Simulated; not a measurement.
Species: C12H10 with the pieces (SMILES) c1ccc(-c2ccccc2)cc1 (charge 0, multiplicity 1).

Computed with B3LYP-D3(BJ)/def2-SVP. No frequencies were computed at this level.

Input:
```yaml
crystal:
  periodic: [false, false, false]
  atoms:
    - { symbol: C, position_ang: [1.12036, -1.445088, -0.427458] }
    - { symbol: C, position_ang: [0.000704, -0.735507, 0.000356] }
    - { symbol: C, position_ang: [-1.117751, -1.446464, 0.429038] }
    - { symbol: C, position_ang: [-1.114751, -2.828923, 0.432071] }
    - { symbol: C, position_ang: [0.003071, -3.52407, 0.00209] }
    - { symbol: C, position_ang: [1.119697, -2.827549, -0.428763] }
    - { symbol: H, position_ang: [1.988359, -0.907043, -0.780413] }
    - { symbol: H, position_ang: [-1.986687, -0.909455, 0.781262] }
    - { symbol: H, position_ang: [-1.98749, -3.367048, 0.77305] }
    - { symbol: H, position_ang: [0.004041, -4.604159, 0.002877] }
    - { symbol: H, position_ang: [1.993405, -3.364607, -0.768938] }
    - { symbol: C, position_ang: [-1.119675, 1.444538, -0.430724] }
    - { symbol: C, position_ang: [-0.000578, 0.735499, -0.000556] }
    - { symbol: C, position_ang: [1.117229, 1.447016, 0.428866] }
    - { symbol: C, position_ang: [1.114124, 2.829476, 0.430333] }
    - { symbol: C, position_ang: [-0.003179, 3.524065, -0.001873] }
    - { symbol: C, position_ang: [-1.119192, 2.826992, -0.433448] }
    - { symbol: H, position_ang: [-1.987237, 0.906047, -0.784082] }
    - { symbol: H, position_ang: [1.985771, 0.910472, 0.782766] }
    - { symbol: H, position_ang: [1.986448, 3.368037, 0.771698] }
    - { symbol: H, position_ang: [-0.00413, 4.604153, -0.00248] }
    - { symbol: H, position_ang: [-1.992443, 3.363615, -0.775475] }
basis:
  gaussian: { orbitals: def2-svp }
hamiltonian:
  xc: b3lyp
  dispersion: d3bj
relax:
  max_steps: 150
```

Output:

```
Functional definition: B3LYP
2570 factors; integrals over basis functions are off by at most 2.9e-4 eV
mean field evaluation 1: about -12584.9214 eV, gradient 6.8e1 eV
mean field evaluation 2: about -12584.3038 eV, gradient 7.3e1 eV
mean field evaluation 4: about -12598.0730 eV, gradient 2.0e0 eV
mean field evaluation 8: about -12598.1566 eV, gradient 2.4e-1 eV
mean field evaluation 16: about -12598.1568 eV, gradient 3.3e-5 eV
mean field -12598.15681742 eV, -462.9737237028 hartree, gradient 3.3e-5 eV, S^2 0.000000; 0 other end points of the search recorded, 0 dependent functions left out
reference -12598.15712703 eV, -462.9737350808 hartree; 41, 41 occupied and 177, 177 virtual orbitals, 2570 factors
relax step   1: F+E_penalty+E_count = -12599.39320330 eV  Δ(F+E_penalty+E_count) = +0.000e0 eV  max|allowed force component| = 4.620e-1 eV/Å  Δτ_max = 0.0000 Å  (28 SCF iters, accepted)
these checks for a lower state are left out or cut short: starts, cluster_reference, orbital_swaps, neighbouring_geometries, increment
2570 factors; integrals over basis functions are off by at most 3.1e-4 eV
mean field -12598.24699802 eV, -462.9770377786 hartree, gradient 1.8e-5 eV, S^2 0.000000; 0 other end points of the search recorded, 0 dependent functions left out
reference -12598.24731079 eV, -462.9770492729 hartree; 41, 41 occupied and 177, 177 virtual orbitals, 2570 factors
relax step   2: F+E_penalty+E_count = -12599.47503176 eV  Δ(F+E_penalty+E_count) = -8.183e-2 eV  max|allowed force component| = 1.153e-1 eV/Å  Δτ_max = 0.0389 Å  (31 SCF iters, accepted)
these checks for a lower state are left out or cut short: starts, cluster_reference, orbital_swaps, neighbouring_geometries, increment
2570 factors; integrals over basis functions are off by at most 3.2e-4 eV
mean field -12598.25589666 eV, -462.9773647979 hartree, gradient 1.8e-5 eV, S^2 0.000000; 0 other end points of the search recorded, 0 dependent functions left out
reference -12598.25621069 eV, -462.9773763380 hartree; 41, 41 occupied and 177, 177 virtual orbitals, 2570 factors
relax step   3: F+E_penalty+E_count = -12599.48115147 eV  Δ(F+E_penalty+E_count) = -6.120e-3 eV  max|allowed force component| = 3.255e-2 eV/Å  Δτ_max = 0.0263 Å  (31 SCF iters, accepted)
these checks for a lower state are left out or cut short: starts, cluster_reference, orbital_swaps, neighbouring_geometries, increment
2570 factors; integrals over basis functions are off by at most 3.2e-4 eV
mean field evaluation 32: about -12598.1861 eV, gradient 1.4e-2 eV
mean field -12598.25664714 eV, -462.9773923775 hartree, gradient 1.8e-5 eV, S^2 0.000000; 0 other end points of the search recorded, 0 dependent functions left out
reference -12598.25696136 eV, -462.9774039247 hartree; 41, 41 occupied and 177, 177 virtual orbitals, 2570 factors
relax step   4: F+E_penalty+E_count = -12599.48218722 eV  Δ(F+E_penalty+E_count) = -1.036e-3 eV  max|allowed force component| = 9.088e-3 eV/Å  Δτ_max = 0.0313 Å  (30 SCF iters, accepted)
these checks for a lower state are left out or cut short: starts, cluster_reference, orbital_swaps, neighbouring_geometries, increment
2570 factors; integrals over basis functions are off by at most 3.1e-4 eV
mean field -12598.25690796 eV, -462.9774019622 hartree, gradient 1.8e-5 eV, S^2 0.000000; 0 other end points of the search recorded, 0 dependent functions left out
reference -12598.25722204 eV, -462.9774135047 hartree; 41, 41 occupied and 177, 177 virtual orbitals, 2570 factors
relax step   5: F+E_penalty+E_count = -12599.48265383 eV  Δ(F+E_penalty+E_count) = -4.666e-4 eV  max|allowed force component| = 1.037e-2 eV/Å  Δτ_max = 0.0327 Å  (30 SCF iters, accepted)
these checks for a lower state are left out or cut short: starts, cluster_reference, orbital_swaps, neighbouring_geometries, increment
2570 factors; integrals over basis functions are off by at most 3.1e-4 eV
mean field -12598.25692772 eV, -462.9774026885 hartree, gradient 2.3e-5 eV, S^2 0.000000; 0 other end points of the search recorded, 0 dependent functions left out
reference -12598.25724171 eV, -462.9774142274 hartree; 41, 41 occupied and 177, 177 virtual orbitals, 2570 factors
relax step   6: F+E_penalty+E_count = -12599.48267466 eV  Δ(F+E_penalty+E_count) = -2.083e-5 eV  max|allowed force component| = 5.389e-3 eV/Å  Δτ_max = 0.0072 Å  (24 SCF iters, accepted)
2570 factors; integrals over basis functions are off by at most 3.1e-4 eV
mean field evaluation 64: about -12598.2569 eV, gradient 1.4e-3 eV
mean field -12598.25692772 eV, -462.9774026885 hartree, gradient 2.3e-5 eV, S^2 0.000000; 1 other end points of the search recorded, 0 dependent functions left out
reference -12598.25724171 eV, -462.9774142274 hartree; 41, 41 occupied and 177, 177 virtual orbitals, 2570 factors
Total energy: -12599.48298865 eV, -463.0224595966 hartree
Atom 0 at     1.146036    -1.464807    -0.380096 Å, force    -0.000925     0.004111     0.004422 eV/Å
Atom 1 at     0.000654    -0.742204     0.000413 Å, force     0.000214    -0.005319     0.000697 eV/Å
Atom 2 at    -1.143432    -1.466376     0.381839 Å, force     0.000664     0.004050    -0.005389 eV/Å
Atom 3 at    -1.142980    -2.861913     0.382168 Å, force     0.002764    -0.000768     0.000727 eV/Å
Atom 4 at     0.003146    -3.565802     0.002081 Å, force    -0.000194    -0.000126    -0.000568 eV/Å
Atom 5 at     1.148002    -2.860342    -0.378919 Å, force    -0.002450    -0.000756     0.000472 eV/Å
Atom 6 at     2.037961    -0.924115    -0.703564 Å, force     0.000813    -0.001489    -0.001802 eV/Å
Atom 7 at    -2.036262    -0.926879     0.704799 Å, force    -0.000951    -0.001487     0.001500 eV/Å
Atom 8 at    -2.041108    -3.403189     0.689694 Å, force    -0.000223    -0.000339     0.001147 eV/Å
Atom 9 at     0.004118    -4.658326     0.002756 Å, force    -0.000037    -0.000915    -0.000134 eV/Å
Atom 10 at     2.047073    -3.400395    -0.685835 Å, force     0.000303    -0.000344    -0.001011 eV/Å
Atom 11 at    -1.145531     1.464364    -0.383285 Å, force     0.001097    -0.004107     0.004287 eV/Å
Atom 12 at    -0.000647     0.742205    -0.000438 Å, force    -0.000252     0.005330     0.000673 eV/Å
Atom 13 at     1.142940     1.466820     0.381644 Å, force    -0.000724    -0.004102    -0.005308 eV/Å
Atom 14 at     1.142480     2.862357     0.380379 Å, force    -0.002774     0.000801     0.000629 eV/Å
Atom 15 at    -0.003156     3.565802    -0.002003 Å, force     0.000437     0.000116    -0.001192 eV/Å
Atom 16 at    -1.147484     2.859899    -0.383763 Å, force     0.002169     0.000741     0.000921 eV/Å
Atom 17 at    -2.037029     0.923290    -0.707285 Å, force    -0.000831     0.001506    -0.001901 eV/Å
Atom 18 at     2.035347     0.927697     0.706392 Å, force     0.000986     0.001494     0.001444 eV/Å
Atom 19 at     2.040225     3.403992     0.688389 Å, force     0.000175     0.000340     0.001350 eV/Å
Atom 20 at    -0.004118     4.658326    -0.002640 Å, force     0.000018     0.000916    -0.000014 eV/Å
Atom 21 at    -2.046139     3.399593    -0.692530 Å, force    -0.000280     0.000345    -0.000952 eV/Å
Dipole moment:     0.000006     0.000001     0.000013 e Å
```

Cost: about 2.7 core-minutes (a rough figure).
